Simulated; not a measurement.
Input (B3LYP-D3(BJ)/def2-TZVP):

Input:
```yaml
crystal:
  periodic: [false, false, false]
  atoms:
    - {symbol: C, position_ang: [-1.12648956, 0.11816742, 0.21514229]}
    - {symbol: C, position_ang: [0.15268732, -0.42028532, -0.35128046]}
    - {symbol: C, position_ang: [1.36766201, 0.11538987, -0.06856300]}
    - {symbol: O, position_ang: [1.66999953, 1.09683262, 0.66704350]}
    - {symbol: H, position_ang: [-1.67000776, -0.62408260, 0.82121129]}
    - {symbol: H, position_ang: [-0.88095580, 0.96521753, 0.85317633]}
    - {symbol: H, position_ang: [-1.82516201, 0.46461282, -0.56292098]}
    - {symbol: H, position_ang: [0.07917372, -1.27875210, -1.01446222]}
    - {symbol: H, position_ang: [2.22443063, -0.41976236, -0.59151465]}
basis:
  gaussian:
    orbitals: def2-TZVP
hamiltonian:
  xc: b3lyp
  dispersion: d3bj
total_charge: -1
relax: {f_tol: 0.002, max_steps: 150}
```

Output:

```
Functional definition: B3LYP
integrals: 0.05 GiB planned
911 factors; their error is unknown
mean field: 0.59 GiB planned
mean field evaluation 1: about -5237.1537 eV, gradient 4.4e1 eV
mean field evaluation 2: about -5233.0188 eV, gradient 6.0e1 eV
mean field evaluation 4: about -5241.7009 eV, gradient 3.2e0 eV
mean field evaluation 8: about -5241.7109 eV, gradient 4.6e-1 eV
mean field evaluation 16: about -5241.7112 eV, gradient 2.1e-5 eV
mean field -5241.71115856 eV, -192.6293321176 hartree, gradient 2.1e-5 eV, S^2 0.000000; 0 other end points of the search recorded, 0 dependent functions left out
the calculation of the forces begins
reference -5241.71139596 eV, -192.6293408421 hartree; 16, 16 occupied and 138, 138 virtual orbitals, 911 factors
relax step   1: F+E_penalty+E_count = -5241.95358041 eV  Δ(F+E_penalty+E_count) = +0.000e0 eV  max|allowed force component| = 9.885e-1 eV/Å  Δτ_max = 0.0000 Å  (28 SCF iters, accepted)
these checks for a lower state are left out or cut short: starts, cluster_reference, orbital_swaps, neighbouring_geometries, increment
integrals: 0.05 GiB planned
911 factors; their error is unknown
mean field: 0.58 GiB planned
mean field -5241.72773708 eV, -192.6299413670 hartree, gradient 1.1e-5 eV, S^2 0.000000; 0 other end points of the search recorded, 0 dependent functions left out
the calculation of the forces begins
reference -5241.72797444 eV, -192.6299500900 hartree; 16, 16 occupied and 138, 138 virtual orbitals, 911 factors
relax step   2: F+E_penalty+E_count = -5241.96937098 eV  Δ(F+E_penalty+E_count) = -1.579e-2 eV  max|allowed force component| = 4.170e-1 eV/Å  Δτ_max = 0.0178 Å  (32 SCF iters, accepted)
these checks for a lower state are left out or cut short: starts, cluster_reference, orbital_swaps, neighbouring_geometries, increment
integrals: 0.05 GiB planned
911 factors; their error is unknown
mean field: 0.58 GiB planned
mean field -5241.72735419 eV, -192.6299272961 hartree, gradient 1.1e-5 eV, S^2 0.000000; 0 other end points of the search recorded, 0 dependent functions left out
the calculation of the forces begins
reference -5241.72759127 eV, -192.6299360086 hartree; 16, 16 occupied and 138, 138 virtual orbitals, 911 factors
relax step   3: F+E_penalty+E_count = -5241.96865266 eV  Δ(F+E_penalty+E_count) = +7.183e-4 eV  max|allowed force component| = 2.419e-1 eV/Å  Δτ_max = 0.0199 Å  (33 SCF iters, rejected (line search))
these checks for a lower state are left out or cut short: starts, cluster_reference, orbital_swaps, neighbouring_geometries, increment
integrals: 0.05 GiB planned
911 factors; their error is unknown
mean field: 0.58 GiB planned
mean field evaluation 32: about -5241.7372 eV, gradient 9.0e-1 eV
mean field -5241.73092006 eV, -192.6300583395 hartree, gradient 1.1e-5 eV, S^2 0.000000; 0 other end points of the search recorded, 0 dependent functions left out
the calculation of the forces begins
reference -5241.73115710 eV, -192.6300670504 hartree; 16, 16 occupied and 138, 138 virtual orbitals, 911 factors
relax step   4: F+E_penalty+E_count = -5241.97233543 eV  Δ(F+E_penalty+E_count) = -2.964e-3 eV  max|allowed force component| = 4.664e-2 eV/Å  Δτ_max = 0.0097 Å  (34 SCF iters, accepted)
these checks for a lower state are left out or cut short: starts, cluster_reference, orbital_swaps, neighbouring_geometries, increment
integrals: 0.05 GiB planned
911 factors; their error is unknown
mean field: 0.58 GiB planned
mean field -5241.73103857 eV, -192.6300626946 hartree, gradient 1.1e-5 eV, S^2 0.000000; 0 other end points of the search recorded, 0 dependent functions left out
the calculation of the forces begins
reference -5241.73127549 eV, -192.6300714013 hartree; 16, 16 occupied and 138, 138 virtual orbitals, 911 factors
relax step   5: F+E_penalty+E_count = -5241.97247754 eV  Δ(F+E_penalty+E_count) = -1.421e-4 eV  max|allowed force component| = 1.672e-2 eV/Å  Δτ_max = 0.0033 Å  (35 SCF iters, accepted)
these checks for a lower state are left out or cut short: starts, cluster_reference, orbital_swaps, neighbouring_geometries, increment
integrals: 0.05 GiB planned
911 factors; their error is unknown
mean field: 0.58 GiB planned
mean field -5241.73102343 eV, -192.6300621383 hartree, gradient 1.1e-5 eV, S^2 0.000000; 0 other end points of the search recorded, 0 dependent functions left out
the calculation of the forces begins
reference -5241.73126031 eV, -192.6300708433 hartree; 16, 16 occupied and 138, 138 virtual orbitals, 911 factors
relax step   6: F+E_penalty+E_count = -5241.97250598 eV  Δ(F+E_penalty+E_count) = -2.844e-5 eV  max|allowed force component| = 3.081e-3 eV/Å  Δτ_max = 0.0021 Å  (34 SCF iters, accepted)
these checks for a lower state are left out or cut short: starts, cluster_reference, orbital_swaps, neighbouring_geometries, increment
integrals: 0.05 GiB planned
911 factors; their error is unknown
mean field: 0.58 GiB planned
mean field -5241.73102542 eV, -192.6300622114 hartree, gradient 1.1e-5 eV, S^2 0.000000; 0 other end points of the search recorded, 0 dependent functions left out
the calculation of the forces begins
reference -5241.73126229 eV, -192.6300709162 hartree; 16, 16 occupied and 138, 138 virtual orbitals, 911 factors
relax step   7: F+E_penalty+E_count = -5241.97250639 eV  Δ(F+E_penalty+E_count) = -4.142e-7 eV  max|allowed force component| = 1.205e-3 eV/Å  Δτ_max = 0.0002 Å  (35 SCF iters, accepted)
integrals: 0.05 GiB planned
911 factors; their error is unknown
mean field: 0.58 GiB planned
mean field evaluation 64: about -5241.7310 eV, gradient 5.6e-3 eV
mean field -5241.73102542 eV, -192.6300622114 hartree, gradient 1.1e-5 eV, S^2 0.000000; 1 other end points of the search recorded, 0 dependent functions left out
the calculation of the forces begins
reference -5241.73126229 eV, -192.6300709162 hartree; 16, 16 occupied and 138, 138 virtual orbitals, 911 factors
Total energy: -5241.97274326 eV, -192.6389451781 hartree
Atom 0 at    -1.129110     0.113182     0.211827 Å, force    -0.001205    -0.000235     0.000088 eV/Å
Atom 1 at     0.146685    -0.431379    -0.360223 Å, force    -0.000861    -0.000632    -0.000477 eV/Å
Atom 2 at     1.378852     0.114927    -0.071648 Å, force     0.000937    -0.000094     0.000012 eV/Å
Atom 3 at     1.676481     1.101359     0.668402 Å, force     0.000492    -0.000673    -0.000665 eV/Å
Atom 4 at    -1.687100    -0.610925     0.829811 Å, force     0.000404    -0.000073     0.000301 eV/Å
Atom 5 at    -0.882599     0.964178     0.852823 Å, force    -0.000125     0.000034    -0.000023 eV/Å
Atom 6 at    -1.842851     0.472856    -0.548982 Å, force     0.000273     0.000308    -0.000223 eV/Å
Atom 7 at     0.106693    -1.288200    -1.027936 Å, force     0.000259     0.000516     0.000292 eV/Å
Atom 8 at     2.224288    -0.418661    -0.586242 Å, force    -0.000174     0.000850     0.000695 eV/Å
Dipole moment:    -0.505930    -0.270952    -0.155103 e Å
```
